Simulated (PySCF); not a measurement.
acetone (C3H6O), singlet, geometry from GFN2-xTB. Base run: BLYP/6-31G, TDDFT run with PySCF.

The PySCF input:
```python
from pyscf import gto, scf, dft, tdscf

mol = gto.M(
    atom='''
O    -0.00202356    0.00502782    1.40163302
C    -0.00028613    0.00071094    0.19819253
C    -0.00598572    1.26596943   -0.62421820
C     0.00777494   -1.27041500   -0.61510003
H     0.00018810    2.13672408    0.02569315
H    -0.00028442   -2.13648476    0.04102096
H    -0.89240581    1.29081337   -1.25420279
H     0.86770223    1.28962202   -1.27163889
H     0.89601009   -1.29976872   -1.24232811
H    -0.86404026   -1.29872071   -1.26485435
''',
    basis='6-31g',
    verbose=4,
)

mf = dft.RKS(mol)
mf.xc = 'blyp'
mf.kernel()
td = mf.TDDFT()
td.nstates = 5
td.kernel()
td.analyze()
```

Variants of this job, named by their change:

```csv
change,first excitation (eV),oscillator strength of the first,second (eV),core-seconds (rough)
base,4.33,0.000,6.94,40
nstates = 15,4.33,0.000,6.94,40
functional = pbe,4.33,0.000,7.09,40
functional = camb3lyp,4.43,0.000,8.81,100
functional = hf,(withheld),0.000,(withheld),8
functional = pbe0,4.44,0.000,8.40,80
functional = m062x,(withheld),0.000,8.81,200
conv_tol = 1e-3,4.33,0.000,6.94,40
guess vectors = 13 for 5 states,4.33,0.000,6.94,30
functional = wb97x,4.44,0.000,9.21,100
nstates = 2,4.33,0.000,6.94,20
```

Q: Some entries are withheld; supply them.

A: 
- functional = hf, first excitation (eV): 4.84
- functional = hf, second (eV): 9.58
- functional = m062x, first excitation (eV): 4.10

An iterative solver can miss low states, so a row lists the states that it found.
